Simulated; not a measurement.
Values are calculated unless marked as measured or tabulated.
The polonium ion Po31+, 53 electrons, occupied as [Kr] 4d10 4f7. Code: a radial shooting solver on a logarithmic mesh with Libxc functionals. Model: scalar-relativistic Kohn-Sham, r2SCAN, spin-polarised, spherical densities, finite nucleus; open shells are filled with parallel spins first (spin-orbit coupling, left out, can overturn this in heavy ions); meta-GGA in the generalised Kohn-Sham scheme; Fermi nuclear charge, rms radius 5.5628 fm.

Radial electron density D(r) = 4 pi r^2 rho(r):

| r (bohr) | D(r) (e/bohr) | spin D(r) |
|---|---|---|
| 0.001905 | 33.06 | -0.000545 |
| 0.002481 | 45.50 | -0.000741 |
| 0.003205 | 60.27 | -0.000970 |
| 0.00414 | 77.05 | -0.00123 |
| 0.005348 | 94.12 | -0.00150 |
| 0.006963 | 109.0 | -0.00180 |
| 0.008995 | 117.2 | -0.00220 |
| 0.01162 | 117.0 | -0.00291 |
| 0.01513 | 109.9 | -0.00450 |
| 0.01954 | 104.4 | -0.00743 |
| 0.02525 | 111.2 | -0.0117 |
| 0.03261 | 133.4 | -0.0152 |
| 0.04246 | 156.9 | -0.0103 |
| 0.05485 | 156.6 | 0.0244 |
| 0.07085 | 134.9 | 0.165 |
| 0.09226 | 127.4 | 0.712 |
| 0.1192 | 145.9 | 2.36 |
| 0.154 | 140.2 | 6.22 |
| 0.1989 | 95.85 | 12.7 |
| 0.259 | 77.13 | 19.6 |
| 0.3345 | 88.29 | 21.2 |
| 0.4321 | 66.65 | 15.0 |
| 0.5626 | 24.39 | 6.16 |
| 0.7268 | 4.167 | 1.36 |
| 0.9388 | 0.2879 | 0.131 |
| 1.213 | 0.006707 | 0.00423 |

D(r) has 4 maxima, at r = 0.0101, 0.0483, 0.132, 0.337 bohr, and minima at 0.0199, 0.0859, 0.249 bohr, inside which lie 1.86, 11.02, 30.04 electrons.

Cost: the run behind this took 0.19 s (wall time) on one thread (processor not recorded).
